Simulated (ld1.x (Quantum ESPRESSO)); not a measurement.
# PBE RRKJ dataset for Ne (Z = 10), non-relativistic all-electron reference.

```
Element                 : Ne (Z = 10)
Generator               : ld1.x (Quantum ESPRESSO) 7.5
Type                    : norm-conserving RRKJ (Kleinman–Bylander form)
Functional              : PBE
Relativity              : non-relativistic
Frozen core             : [He]
Valence charge          : 8
Reference configuration : 2s2 2p6
Partial waves           : 2s (bound): rc 0.30 bohr; 2p (bound): rc 1.65 bohr
Local potential         : the p channel
Core correction         : Bessel-smoothed model core, default radius (core density twice the valence density)
```

All-electron outer shells of the reference configuration (PBE, non-relativistic, ld1.x):

```
shell  level (eV)  outermost node (bohr)  outermost maximum (bohr)
   2s      -36.28                   0.22                      0.69
   2p      -13.35                      –                      0.62
```

**Question.** Is a potential produced?

**Answer.** No. ld1.x (Quantum ESPRESSO) 7.5 stopped with "compute_chi: n is too large": the Bessel-function wave could not be built (negative determinant in compute_phi), and the routine for χ then failed on it.

The calculation behind this lasted 0.05 s of wall time on one thread (processor not recorded).
